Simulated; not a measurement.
A set of 12 reactions (ligand exchange), with CCSD(T)/CBS values in kJ/mol:

```
                                                                            reaction      ΔE
                    `[CH3][GeH]([F])[CH]=O` + `CCO` → `CC[O][GeH]([CH3])[F]` + `C=O`   -74.1
   `O[SiH](O)[SiH2][SiH3]` + `O[SiH](O)Br` → `O[SiH](Br)O[SiH3]` + `O[SiH](O)[SiH3]`   -95.2
            `[GaH2][CH]1CO1` + `[SiH3]N[SiH3]` → `[SiH3][N]([SiH3])[GaH2]` + `C1CO1`   -85.0
                      `O[Si](O)(O)[O][GaH2]` + `BN` → `B[NH][GaH2]` + `O[Si](O)(O)O`    52.5
                                  `[SiH3]B(Cl)Cl` + `C[SeH]` → `C[Se]B(Cl)Cl` + SiH₄   -91.3
                                                     `BB1CO1` + NH₃ → `BN` + `B1CO1`  -146.9
                   `O[Si](O)(O)[O][GaH2]` + `CNC` → `C[N](C)[GaH2]` + `O[Si](O)(O)O`    35.8
                                               `B[SiH](O)F` + HI → `BI` + `O[SiH2]F`  -108.6
  `[SiH3]B(Cl)Cl` + `[OH][Sn]([F])([F])[F]` → `[F][Sn]([F])([F])[O][SiH3]` + `ClBCl`  -114.8
                                          `CC[SiH2]F` + H₂Te → `CC[SiH2][TeH]` + H–F    65.5
                       `F[SiH](Cl)Cl` + `[NH2][GeH3]` → `F[SiH](Cl)[NH][GeH3]` + HCl    10.6
`[NH2][GeH2][SiH2]F` + `[NH2][GeH2][NH2]` → `[NH2][GeH2][NH][GeH2][NH2]` + `F[SiH3]`   -28.8
```

Isolated molecules relaxed with PBE0-D4/def2-TZVP; ΔE leaves out vibrations. CBS: MP2 limit from def2 TZ/QZ plus the TZ coupled-cluster correction, frozen cores. This one scheme is used for every species. DFT in def2-TZVPP. B3LYP here is the variant with VWN-RPA as its local correlation; programs differ in this. Elements past krypton have def2 core potentials. For Br, Ga, Ge, I, Se, Sn, Te outer-core shells are correlated without core-valence functions, which leaves a few kJ/mol of doubt a bond. Scalar relativity is left out up to krypton. Each species was taken in one conformer, which may not be the lowest. Close contacts that the SMILES don't draw, and that count in the energies: Ga···O 2.20 Å in `O[Si](O)(O)[O][GaH2]`.

Task: Give the mean, mean absolute and largest difference (level minus CCSD(T)/CBS, kJ/mol) for: PBE-D4, r2SCAN-D4, PBE0-D4, ωB97M-V, B2PLYP, PBE, r2SCAN, B3LYP, MP2/def2-TZVPP, SCS-MP2/def2-TZVPP, HF/def2-QZVPP, SCS-MP2/def2-QZVPP, HF/CBS(def2), CCSD/CBS(def2). (Best estimate.)

Result: the program gave:
```csv
level,mean,mean absolute,largest
PBE-D4,9.7,11.6,28.2
r2SCAN-D4,6.0,6.0,9.9
PBE0-D4,7.0,8.0,19.6
ωB97M-V,3.4,4.4,11.6
B2PLYP,1.5,3.6,16.5
PBE,11.5,12.3,28.1
r2SCAN,6.5,6.5,11.5
B3LYP,5.8,7.3,22.9
MP2/def2-TZVPP,-4.9,5.6,-12.2
SCS-MP2/def2-TZVPP,-3.7,6.5,-12.1
HF/def2-QZVPP,-1.6,13.5,38.4
SCS-MP2/def2-QZVPP,-3.9,5.6,-12.8
HF/CBS(def2),-1.7,13.5,38.7
CCSD/CBS(def2),0.3,2.3,5.1
```

The largest T1 diagnostic in the set is 0.016, for `BB1CO1` (customary mark 0.02).

CCSD(T)/CBS is a level of theory with its own doubt, and the functionals carry their triple-zeta basis error, so these figures describe this set and don't rank the functionals.

Wall times of runs on species here (2 to 15 atoms): PBE-D4/def2-TZVPP single point (44 runs), 0.2 to 9.5 s each on 2 to 8 threads, plus one NVIDIA H100 GPU for 3 of the runs; r2SCAN-D4/def2-TZVPP single point (44 runs), 0.5 to 15 s each on 2 to 8 threads, plus one NVIDIA H100 GPU for 3 of the runs; wB97M-V/def2-TZVPP single point (44 runs), 0.55 to 19 s each on 2 to 8 threads, plus one NVIDIA H100 GPU for 3 of the runs; CCSD(T)/def2-QZVPP single point (15 runs), 0.75 to 43 s each on 2 to 4 threads, plus one NVIDIA H100 GPU for 5 of the runs; PBE0-D4/def2-TZVP relaxation (44 runs), 0.65 s to 4.5 min each on 2 to 8 threads, plus one NVIDIA H100 GPU for 5 of the runs; PBE0-D4/def2-TZVP vibrational analysis (37 runs), 1.2 s to 4.1 min each on 2 to 8 threads, plus one NVIDIA H100 GPU for 3 of the runs. They ran on various AMD EPYC, Arm Neoverse and Intel Xeon processors (where recorded). Some hosts and some GPUs were shared with other jobs. The program was a development build.
